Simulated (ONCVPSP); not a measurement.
# Am (Z = 95): what ONCVPSP 4.0.1 does with a changed input

Command:

```bash
oncvpsp.x < Am.dat > Am.out
```

Input:

```
# ATOM AND REFERENCE CONFIGURATION
# atsym  z   nc   nv     iexc    psfile
  Am 95.00   13    5        3      upf
#
#   n    l    f
    1    0    2.00
    2    0    2.00
    2    1    6.00
    3    0    2.00
    3    1    6.00
    3    2   10.00
    4    0    2.00
    4    1    6.00
    4    2   10.00
    4    3   14.00
    5    0    2.00
    5    1    6.00
    5    2   10.00
    5    3    6.00
    6    0    2.00
    6    1    6.00
    6    2    1.00
    7    0    2.00
#
# PSEUDOPOTENTIAL AND OPTIMIZATION
# lmax
    3
#
#   l,   rc,      ep,       ncon, nbas, qcut
    0    2.05    0.00    4    7    5.10
    1    2.25    0.00    4    8    7.10
    2    2.80    0.00    4    8    4.10
    3    1.85    0.00    4    8    9.50
#
# LOCAL POTENTIAL
# lloc, lpopt,  rc(5),   dvloc0
    4    5    1.85    4.00
#
# VANDERBILT-KLEINMAN-BYLANDER PROJECTORs
# l, nproj, debl
    0    2    0.80
    1    3    4.00
    2    2    1.60
    3    2    3.70
#
# MODEL CORE CHARGE
# icmod, fcfact, rcfact
    3    4.00    0.30
#
# LOG DERIVATIVE ANALYSIS
# epsh1, epsh2, depsh
   -3.00    5.00    0.02
#
# OUTPUT GRID
# rlmax, drl
    6.00    0.01
#
# TEST CONFIGURATIONS
# ncnf
    4
# nvcnf
#   n    l    f
    5
    5    3    7.00
    6    0    2.00
    6    1    6.00
    6    2    0.00
    7    0    2.00
#
    5
    5    3    7.00
    6    0    2.00
    6    1    6.00
    6    2    0.00
    7    0    1.00
#
    5
    5    3    7.00
    6    0    2.00
    6    1    6.00
    6    2    0.00
    7    0    0.00
#
    6
    5    3    7.00
    6    0    2.00
    6    1    6.00
    6    2    0.00
    7    0    1.00
    7    1    1.00
#
```

This is an input that runs to its end, with one change: model core set to icmod 3, fcfact 4.00, rcfact 0.30.

**Question.** How does the run end?

**Answer.** The program runs through. Ghost flags: none; the largest excitation error among the 4 tests with output is 19.6 meV, against 37.3 meV for the unchanged input.

```
   5   1  6.0000   -8.61128225
   5   2 10.0000   -4.14464124
   5   3  7.0000   -0.15735435   -0.15947229   -2.12D-03
   6   0  2.0000   -1.93707690   -1.93268684    4.39D-03
   6   1  6.0000   -0.90617764   -0.90516960    1.01D-03
   7   0  1.0000   -0.18711412   -0.18673387    3.80D-04
   7   1  1.0000   -0.06426113   -0.06424632    1.48D-05

    Total energies and differences
      AE_ref= -3.03754039D+04  AE_tst= -3.03753825D+04  dif=  2.14D-02
      PS_ref= -8.21924139D+01  PS_tst= -8.21705258D+01  dif=  2.19D-02
      PSP excitation error= -4.68D-04
```

Run times: of two timed runs behind this, the shorter took 6 s of wall time and the longer 6.3 s, on one thread (processor not recorded).
